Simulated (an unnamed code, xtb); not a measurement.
Two isomers of CH3F2OSi

We compare I, `[CH2]O[SiH](F)F`, a doublet, with II, `CO[Si](F)F`, a doublet. Both are isolated molecules in the gas phase, relaxed with B3LYP-D3(BJ)/def2-SVP; the shapes shown needn't be the lowest conformers.

I (Å):

```xyz
8

C    -1.6327   -1.5478    0.1327
F     0.1390   -2.6590   -2.6196
F     1.2387   -0.8825   -1.1168
O    -1.4096   -1.0683   -1.1242
Si   -0.0491   -1.1681   -2.0432
H    -2.6461   -1.4023    0.5086
H    -0.7753   -1.6802    0.7985
H    -0.1473   -0.2047   -3.1405
```

II (Å):

```xyz
8

C    -1.6688   -0.9721   -1.6044
F     0.8618   -2.9533   -1.4013
F     1.6655   -1.3619    0.5137
O    -0.6255   -0.8759   -0.6503
Si    0.3630   -2.0816   -0.1213
H    -2.5937   -1.3597   -1.1444
H    -1.3900   -1.6243   -2.4490
H    -1.8712    0.0380   -1.9902
```

Energies in hartree; the thermal terms are from B3LYP-D3(BJ)/def2-SVP harmonic frequencies (ideal gas, rigid rotor, one conformer each, 400 K, 1 atm) and include the zero-point energy:

```
                              I           II
E, CCSD(T)/def2-SVP  −602.866814  −602.866501
    E, MP2/def2-SVP  −602.822020  −602.824720
  E, MP2/def2-TZVPP  −603.568994  −603.573603
  zero-point energy     0.043214     0.047817
       H(400 K) − E     0.054777     0.059007
       G(400 K) − E    −0.002118     0.001813
```

Correct the CCSD(T) difference for the basis set by the MP2 change, then work out ΔE, ΔE₀, ΔH and ΔG for I → II in kJ/mol (1 Eh = 2625.50 kJ/mol) and the equilibrium ratio [II]/[I].

1. Differences II − I: CCSD(T) +0.000313, MP2 in the small set −0.002700, MP2 in the large set −0.004609 Eh.
2. ΔE = +0.000313 + (−0.004609 − (−0.002700)) = −0.001596 Eh = −4.19 kJ/mol.
3. ΔE₀ = ΔE + ΔZPE = −0.001596 + (+0.004603) Eh = +7.89 kJ/mol.
4. ΔH = ΔE + (+0.004230) Eh = +6.92 kJ/mol.
5. ΔG = ΔE + (+0.003931) Eh = +6.13 kJ/mol, so ΔS = (ΔH − ΔG)/T = +2.0 J/(mol K).
6. kT = 1.2667 mEh, so K = [II]/[I] = exp(−ΔG/kT) = exp(−1.84) ≈ 0.16.

The sums favour I, but ΔE leans on the basis-set step (CCSD(T) alone has the other sign or is under 1 kcal/mol), so the order isn't settled. An error of 4 kJ/mol in ΔG would change K by a factor of 3.3. HF/def2-SVP gave ΔE the other sign. Mirror images and further conformers aren't counted.

As drawn, II has 1 C–H in place of 1 Si–H.

Other levels gave ΔE = −1.8 (B3LYP-D3(BJ)/def2-SVP); +22.1 (HF/def2-SVP); −7.1 (MP2/def2-SVP); +0.8 (CCSD(T)/def2-SVP) kJ/mol. Open shells are spin-unrestricted. The correlated steps freeze 9 core orbitals. Programs: unnamed code.
